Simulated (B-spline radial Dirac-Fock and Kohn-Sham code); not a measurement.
Cf⁶⁺: L2-M23M23 lines in intermediate coupling

System: Cf⁶⁺, configuration 1s2 2s2 2p6 3s2 3p6 3d10 4s2 4p6 4d10 4f14 5s2 5p6 5d10 5f6 6s2 6p6.

Input file task.json (cfg lists n, l and occupation; rrms is the nuclear radius in fm):

```json
{"items": [{
  "Z": 98,
  "q": 6,
  "cfg": [[1, 0, 2], [2, 0, 2], [2, 1, 6], [3, 0, 2], [3, 1, 6], [3, 2, 10], [4, 0, 2], [4, 1, 6], [4, 2, 10], [4, 3, 14], [5, 0, 2], [5, 1, 6], [5, 2, 10], [5, 3, 6], [6, 0, 2], [6, 1, 6]],
  "A": 251,
  "rrms": 5.8435,
  "do": ["binding", "quiet", "double"]
}]}
```

Command: `python xray_run.py task.json out`

Method: Dirac-Fock ΔSCF + Breit + QED. Computed with a radial atomic solver. The two-hole levels come from diagonalising the Coulomb interaction among the jj configurations; intensities are independent-particle Coulomb rates. Kinetic energies are from the vacuum level. No correlation. Open outer shells are spectators and are not coupled to the holes.

| kinetic energy (eV) | J | leading jj holes (weight) | leading LS term (weight) | intensity (%) |
| --- | --- | --- | --- | --- |
| 12174.7 | 0 | M2M2 (1.00) | ³P0 (0.66) | 29.8 |
| 13418.7 | 2 | M2M3 (1.00) | ¹D2 (0.67) | 47.3 |
| 13431.8 | 1 | M2M3 (1.00) | ³P1 (1.00) | 21.9 |
| 14634.5 | 0 | M3M3 (1.00) | ¹S0 (0.66) | 0.5 |
| 14661.1 | 2 | M3M3 (1.00) | ³P2 (0.67) | 0.4 |

The strongest line, by its leading LS label ¹D2, lies at 13418.7 eV. The mean weight of the leading component is 1.00 in jj and 0.73 in LS coupling, so jj labels describe these levels better.

Run: 92 s of CPU time on 1 thread of Neoverse-N1 (shared host), peak memory 0.63 GiB.
